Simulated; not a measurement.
RuCO tetrabenzoporphyrin (C₃₇H₂₀N₄ORu). Charge 0, multiplicity 1. Geometry PBE-D4/def2-SVP, basis def2-SVP.

```
run  HOMO (eV)  LUMO (eV)
  A      -4.77      -2.88
  B      -5.19      -2.37
  C      -5.80      -1.56
  D      -4.65      -2.86
```

In the def2 sets Ru takes a core potential; there is no spin–orbit coupling. Single mean-field runs in def2-SVP are fitted with def2-universal-jkfit.

Q: The runs used CAM-B3LYP, PBE, PBE0, r2SCAN. Estimate which is which.

A: A r2SCAN (0 % exact exchange); B PBE0 (25 % exact exchange); C CAM-B3LYP (range-separated); D PBE (0 % exact exchange). Exact exchange lowers occupied and raises empty levels; among semilocal functionals meta-GGAs tend to open the gap a little, and such runs are hard to tell apart. The gap grows from 1.79 eV (PBE) to 4.24 eV (CAM-B3LYP). The restricted singlet is unstable towards broken spin symmetry in Hartree–Fock (as tested in another run); at r2SCAN-D4/def2-SVP, PBE0-D4/def2-SVP, CAM-B3LYP-D4/def2-SVP, PBE-D4/def2-SVP this wasn't settled.

Time and hardware: 4 timed runs behind this (inputs of 63 atoms) needed 8 to 17 s of wall time each, on one NVIDIA H100 GPU, with 5 threads of AMD EPYC 7R13. The hosts and some GPUs were shared, and the program was a development build.
